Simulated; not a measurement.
Reactions of `C=CCOC=O`.

Program: an electronic-structure code. Geometries: PBE0-D4/def2-TZVP. ΔE: electronic, gas phase. CCSD(T)/CBS adds triple-zeta CCSD(T) − MP2 to the extrapolated MP2 energy (def2 sets, frozen cores). This one scheme is used for every species. Functionals use def2-TZVPP. B3LYP here is the variant with VWN-RPA as its local correlation; programs differ in this. def2 core potentials past Kr. For Te outer-core shells are correlated without core-valence functions, which leaves a few kJ/mol of doubt a bond. One conformer a species, not always the lowest.

```json
{"reaction": "`C=CCOC=O` + H–F → `C=CCF` + `O=CO`", "CCSD(T)/CBS(def2) (kJ/mol)": "13"}
{"reaction": "`C=CCOC=O` + `NCF` → `C=CNCF` + `COC=O`", "CCSD(T)/CBS(def2) (kJ/mol)": "?"}
{"reaction": "`C=CCOC=O` + `S=CS` → `O=CSC=S` + `C=CCO`", "CCSD(T)/CBS(def2) (kJ/mol)": "?"}
{"reaction": "`C=CCOC=O` + `BNC` → `BN(C)C=C` + `COC=O`", "CCSD(T)/CBS(def2) (kJ/mol)": "2"}
{"reaction": "`C=CCOC=O` + acetic acid → `C=CCOC(C)=O` + `O=CO`", "CCSD(T)/CBS(def2) (kJ/mol)": "0"}
{"reaction": "`C=CCOC=O` → `O=CCC1CO1`", "CCSD(T)/CBS(def2) (kJ/mol)": "91"}
{"reaction": "`C=CCOC=O` + H₂S → `O=COCS` + ethylene", "CCSD(T)/CBS(def2) (kJ/mol)": "?"}
{"reaction": "`C=CCOC=O` → `C=CCC(=O)O`", "CCSD(T)/CBS(def2) (kJ/mol)": "-63"}
{"reaction": "`C=CCOC=O` + CH₃OH → `COCOC=O` + ethylene", "CCSD(T)/CBS(def2) (kJ/mol)": "24"}
{"reaction": "`C=CCOC=O` + H₂Te → `O=C[TeH]` + `C=CCO`", "CCSD(T)/CBS(def2) (kJ/mol)": "46"}
```

Q: Fill in the missing values. (Best estimate.)

A: Computed: `C=CCOC=O` + `NCF` → `C=CNCF` + `COC=O`: +15.1 kJ/mol; `C=CCOC=O` + `S=CS` → `O=CSC=S` + `C=CCO`: +43.5 kJ/mol; `C=CCOC=O` + H₂S → `O=COCS` + ethylene: +27.7 kJ/mol.

Largest T1 diagnostic: 0.019, for `O=CSC=S`.

Wall times of runs on species here (2 to 15 atoms): PBE0-D4/def2-TZVPP single point (23 runs), 0.15 to 4 s each on 2 to 4 threads, plus one NVIDIA H100 GPU for one of the runs; PBE0-D4/def2-TZVP vibrational analysis (21 runs), 1.2 s to 3.2 min each on 2 to 4 threads. They ran on various AMD EPYC, Arm Neoverse and Intel Xeon processors (where recorded). Some hosts and some GPUs were shared with other jobs. The program was a development build.
